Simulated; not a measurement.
Abstraction of F: Si2H3F3 + C2HF2 → SiH(SiH2)F2 + C2HF3

Gas-phase species: Si2H3F3 `F[SiH2][SiH](F)F`, singlet; C2HF2 `[CH]=C(F)F`, doublet; SiH(SiH2)F2, doublet; C2HF3 (trifluoroethylene) `FC=C(F)F`, singlet. A radical takes F: the energy is the difference in strength between the Si–F bond broken and the C–F bond made.

Shapes, held fixed at every level: PBE0-D4/def2-TZVP. Flexible molecules stand in one conformer, not always the lowest. Programs: an electronic-structure code. Electronic energies: no zero-point or thermal term.

| level | kind | ΔE (kJ/mol) |
| --- | --- | --- |
| HF/def2-TZVPP | Hartree–Fock | +138.7 |
| PBE-D4/def2-TZVPP | GGA | +71.9 |
| r2SCAN-D4/def2-TZVPP | meta-GGA | +95.0 |
| PBE0-D4/def2-TZVPP | global hybrid | +80.6 |
| wB97M-V/def2-TZVPP | range-separated hybrid | +94.4 |
| wB97X-V/def2-TZVPP | range-separated hybrid | +94.0 |
| B2PLYP/def2-TZVPP | double hybrid | +99.6 |

B2PLYP/def2-TZVPP gives ΔE = +99.6 kJ/mol; the levels span +71.9 to +138.7. The median of the levels is +94.4. No measured value is set beside it here. Spin contamination: C2HF2 (⟨S²⟩ up to 0.90). Open shells run unrestricted. B2PLYP/def2-TZVPP lies outside the range of the other correlated levels here, so it shouldn't be taken on trust.

Cost: 31 timed runs behind this (inputs of 5 to 8 atoms) took 1.2 s to 2.3 min of wall time each (median 4.8 s), on 2 to 4 threads of AMD EPYC 7R13 or Arm Neoverse V2 (where recorded), plus one NVIDIA H100 GPU for one of the runs. Some hosts and some GPUs were shared, so the times are rough. The program was a development build.
